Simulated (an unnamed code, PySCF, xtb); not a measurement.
Reaction R1 → P1 + P2, each structure at its B3LYP-D3(BJ)/def2-SVP stationary point, reached from a drawn start (curvature not checked).
R1, C9H21InN6 (SMILES CN=C[N-]C.CN=C[N-]C.CN=C[N-]C.[In+3]) (charge 0, multiplicity 1):
```xyz
37

In     0.00023    -0.00010     0.00020
N      2.00820     0.35552     1.03359
N      1.97034    -0.52820    -1.03280
C      2.67611    -0.11615     0.00054
H      3.78351    -0.16410     0.00084
C      2.63486     0.87987     2.21384
H      2.36191     1.93830     2.38096
H      2.32320     0.32579     3.11874
H      3.73904     0.82773     2.15871
C      2.54984    -1.10494    -2.21270
H      3.65452    -1.14615    -2.15811
H      2.18841    -2.13673    -2.37862
H      2.28560    -0.52742    -3.11801
N     -1.31161     1.56110     1.03349
N     -0.52779     1.96991    -1.03309
C     -1.23751     2.37515     0.00023
H     -1.75003     3.35798     0.00042
C     -2.07736     1.84238     2.21463
H     -2.58556     2.82403     2.15903
H     -2.85628     1.07607     2.38406
H     -1.44021     1.85153     3.11850
C     -0.31996     2.75894    -2.21412
H     -0.69021     2.24085    -3.11826
H     -0.83575     3.73667    -2.15935
H      0.75412     2.96081    -2.38236
N     -0.69612    -1.91750     1.03232
N     -1.44255    -1.44108    -1.03362
C     -1.43875    -2.25913    -0.00091
H     -2.03432    -3.19398    -0.00130
C     -0.55521    -2.72324     2.21195
H     -0.87845    -2.17663     3.11732
H     -1.15302    -3.65305     2.15658
H      0.49781    -3.01676     2.37837
C     -2.23206    -1.65292    -2.21358
H     -2.94427    -0.82330    -2.37864
H     -1.59995    -1.71246    -3.11902
H     -2.82085    -2.58858    -2.15984
```
P1, C6H15InN4 (SMILES CN=C[N-]C.CN=C[N-]C.[InH+2]) (charge 0, multiplicity 1):
```xyz
26

In     0.0252    -1.3159     0.0086
H      0.0586    -3.0398     0.0204
N      1.4440    -0.0448     1.1610
N      1.9272    -0.3750    -1.0108
C      2.2391     0.1942     0.1290
H      3.1257     0.8514     0.2335
C      1.5715     0.5989     2.4391
H      2.4513     1.2680     2.4755
H      0.6798     1.2091     2.6740
H      1.6812    -0.1365     3.2567
C      2.7325    -0.2419    -2.1935
H      3.5876     0.4454    -2.0445
H      3.1452    -1.2152    -2.5184
H      2.1379     0.1480    -3.0398
N     -1.9122    -0.4360     1.0159
N     -1.4413    -0.1160    -1.1601
C     -2.2452     0.1060    -0.1311
H     -3.1564     0.7271    -0.2443
C     -2.7224    -0.3181     2.1969
H     -2.1448     0.1095     3.0367
H     -3.6055     0.3303     2.0377
H     -3.0939    -1.3027     2.5371
C     -1.5920     0.5069    -2.4459
H     -1.6679    -0.2420    -3.2550
H     -2.4992     1.1376    -2.4925
H     -0.7262     1.1516    -2.6859
```
P2: C3H6N2 (SMILES CN=C=NC), charge 0, multiplicity 1.

P less R. No zero-point or thermal terms; no spin–orbit coupling. One arrangement of each flexible species, with no search for the lowest. No counterpoise correction.

Programs: unnamed code; PySCF for the D3/D4 terms; xtb for the GFN methods. Each number belongs to the level named beside it. Elements past Kr take the def2 small-core potentials, without spin–orbit coupling.

Estimate the reaction energy that r2SCAN-D4/def2-TZVPP returns for this input.

1.79 eV

Predict the reaction energy from PBE-D3(BJ)/def2-TZVPP.

1.66 eV

Estimate the reaction energy that GFN2-xTB returns for this input.

1.52 eV
